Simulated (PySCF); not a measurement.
Zr (SMILES [Zr]), triplet (typed; the unrestricted solution is spin-contaminated) (core potentials on Zr).

The PySCF input:
```python
from pyscf import gto, scf, dft

mol = gto.Mole()
mol.atom = '''
    Zr    0.00000000    0.00000000    0.00000000
'''
mol.basis = 'def2-tzvp'
mol.ecp = {'Zr': 'def2-tzvp'}
mol.spin = 2
mol.verbose = 4
mol.build()

mf = dft.UKS(mol)
mf.xc = 'mn15'
mf.kernel()
```

Question: What HOMO energy does PySCF with MN15/def2-TZVP give?

Answer: -5.34 eV

Question: Give the number of basis functions at the level MN15/def2-TZVP.

Answer: 40

Question: Predict the <S^2> from MN15/def2-TZVP.

Answer: 2.327

These values belong to the state on which the SCF converged, which isn't shown to be the lowest.
